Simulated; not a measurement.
Consider the formal exchange of groups at a B–C bond: `BC=C1CC1` + `CCCCl` → `BCCCl` + `CC=C1CC1`.

Gas-phase electronic energies from the program, PBE0-D4/def2-TZVP geometries. CBS: MP2 limit from def2 TZ/QZ plus the TZ coupled-cluster correction, frozen cores. Functionals use def2-TZVPP. B3LYP here is the variant with VWN-RPA as its local correlation; programs differ in this. One conformer a species, not always the lowest.

```json
{"level": "B3LYP-D4", "ΔE (kJ/mol)": "26.2", "difference from CCSD(T)/CBS": "2.0"}
{"level": "ωB97X-V", "ΔE (kJ/mol)": "23.0", "difference from CCSD(T)/CBS": "-1.2"}
{"level": "ωB97M-V", "ΔE (kJ/mol)": "23.9", "difference from CCSD(T)/CBS": "-0.3"}
{"level": "B3LYP", "ΔE (kJ/mol)": "25.6", "difference from CCSD(T)/CBS": "1.4"}
{"level": "HF/def2-TZVPP", "ΔE (kJ/mol)": "25.1", "difference from CCSD(T)/CBS": "0.9"}
{"level": "MP2/def2-TZVPP", "ΔE (kJ/mol)": "24.8", "difference from CCSD(T)/CBS": "0.6"}
{"level": "SCS-MP2/def2-TZVPP", "ΔE (kJ/mol)": "24.3", "difference from CCSD(T)/CBS": "0.1"}
{"level": "SCS-MP2/def2-QZVPP", "ΔE (kJ/mol)": "24.4", "difference from CCSD(T)/CBS": "0.2"}
{"level": "MP2/CBS(def2)", "ΔE (kJ/mol)": "25.0", "difference from CCSD(T)/CBS": "0.8"}
{"level": "CCSD/CBS(def2)", "ΔE (kJ/mol)": "22.9", "difference from CCSD(T)/CBS": "-1.3"}
{"level": "CCSD(T)/CBS", "ΔE (kJ/mol)": "24.2", "difference from CCSD(T)/CBS": "0"}
```

Largest T1 diagnostic among the species: 0.011.

CCSD(T)/CBS has its own doubt, a few kJ/mol and more with outer-core shells, so smaller differences from it don't rank the levels.

Wall-clock times of runs on species here (10 to 13 atoms): PBE0-D4/def2-TZVPP single point (4 runs), 1.4 to 4.2 s each on 2 to 4 threads; wB97M-V/def2-TZVPP single point (4 runs), 7 to 17 s each on 2 to 4 threads; MP2/def2-QZVPP single point (4 runs), 17 to 34 s each on 2 to 4 threads; PBE0-D4/def2-TZVP vibrational analysis (2 runs), 2 to 3.3 min each on 2 threads. They ran on various Arm Neoverse and Intel Xeon processors. The hosts were shared, and the program was a development build.
